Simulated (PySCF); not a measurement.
A GIAO shielding run with PySCF (density fitting, non-relativistic, gas phase) on SMILES [C](#C)[Ge@@H]1[CH2]CC[C@@H](C)[CH2]1, C8H14Ge:

```
$ OMP_NUM_THREADS=1 python probes_run.py task.json out

{"job": {"kind": "nmr", "xc": "PBE0", "basis": "pcSseg-1"}, "charge": 0, "multiplicity": 1}
C      4.194590    -1.254179     0.223014
C      3.062596    -0.928206    -0.083072
Ge     1.277535    -0.410247    -0.516367
C      1.001587     1.493329    -0.156918
C     -0.489600     1.796285     0.006962
C     -1.201930     0.932328     1.050624
C     -1.335757    -0.567109     0.732337
C     -2.138252    -0.817217    -0.541404
C      0.019262    -1.289232     0.701504
H      5.196314    -1.544201     0.486181
H      1.040140    -0.760781    -1.998845
H      1.454251     2.109618    -0.948468
H      1.544427     1.720984     0.775979
H     -1.000870     1.694733    -0.966304
H     -0.615895     2.855421     0.290163
H     -2.215539     1.338630     1.206331
H     -0.680763     1.041953     2.019043
H     -1.916518    -1.003140     1.565748
H     -2.321792    -1.893266    -0.684397
H     -3.115613    -0.310897    -0.503054
H     -1.615684    -0.457608    -1.442491
H     -0.102074    -2.352031     0.439917
H      0.492813    -1.257987     1.696816
```

Hardware: 1 thread of an Intel Xeon Platinum 8375C, shared host. The job also computes population analyses, field gradients, ring-centre shieldings.

(1) How large is the calculation?

(2) How long does it take, and how much memory does it need?

(3) And these other runs on the same molecule and hardware: GIAO shielding at PBE/pcSseg-1?

Results:

(1) 94 electrons, 247 basis functions and 1348 auxiliary functions.

(2) 100 s of wall time, with 12 SCF cycles and 5 response iterations; peak memory 1.4 GiB. Times on a shared host scatter by some tens of per cent.

(3) PBE/pcSseg-1: 247 functions, 2 min.
